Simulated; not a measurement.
C2H4B, SMILES `[BH-]C=C` (charge -1, multiplicity 1).

Cartesian coordinates (Å):
SMILES: [BH-]C=C
```xyz
7

B      1.2239    -0.1296    -1.0933
C      0.2064     0.2240    -0.0581
C     -1.0674    -0.0421     0.3497
H      2.1482    -0.8177    -0.6970
H      0.7034     1.0597     0.4801
H     -1.6690    -0.8084    -0.1319
H     -1.5456     0.5143     1.1504
```
Charge -1, spin multiplicity 1.

Problem. Give the natural occupations of the active orbitals, the CASSCF energy and the corrected energy for frozen-core SC-NEVPT2@CASSCF(2e,2o)/aug-cc-pVTZ // PBE0-D3(BJ)/def2-TZVPD.

Solution. 
```json
{
  "natural_occupations": "1.94, 0.06",
  "CASSCF energy": "-102.6688 Ha",
  "corrected_energy": "-103.0971 Ha"
}
```
